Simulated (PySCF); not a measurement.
A GIAO shielding run with PySCF (density fitting, scalar relativity only through the core potential, gas phase) on (OMe)3Zr-O-SiH3:

```
$ OMP_NUM_THREADS=1 python probes_run.py task.json out

{"job": {"kind": "nmr", "xc": "PBE0", "basis": {"default": "pcSseg-1", "Zr": "def2-TZVP"}}, "charge": 0, "multiplicity": 1}
Zr    -0.059553     0.002807     0.000128
O     -1.191771    -1.256040     0.917377
C     -2.042562    -2.067780     1.640805
O     -0.960227     0.659542    -1.569375
C     -1.662353     1.160844    -2.647532
O      0.370592     1.468156     1.173035
C      0.636188     2.556277     1.980706
O      1.604752    -0.891295    -0.541013
Si     3.020292    -1.631934    -0.951678
H     -3.002319    -2.213000     1.113048
H     -2.266518    -1.633151     2.632049
H     -1.595803    -3.064697     1.806166
H     -2.689358     0.754255    -2.681245
H     -1.737639     2.262388    -2.599491
H     -1.167051     0.900047    -3.599994
H     -0.123392     2.659705     2.776598
H      0.642159     3.495684     1.398803
H      1.622473     2.457792     2.469083
H      3.841229    -1.910062     0.268115
H      2.753150    -2.930352    -1.645358
H      3.820959    -0.763196    -1.869807
```

Hardware: 1 thread of an Arm Neoverse V1, shared host. The job also computes population analyses, field gradients.

(1) How large is the calculation?

(2) How long does it take, and how much memory does it need?

(3) And these other runs on the same molecule and hardware: GIAO shielding at wB97X-D/pcSseg-1 (def2-TZVP on Zr)?

Results:

(1) 88 electrons, 243 basis functions and 1333 auxiliary functions.

(2) 110 s of wall time, with 13 SCF cycles and 4 response iterations; peak memory 1.3 GiB. Times on a shared host scatter by some tens of per cent.

(3) wB97X-D/pcSseg-1 (def2-TZVP on Zr): 243 functions, 92 s.
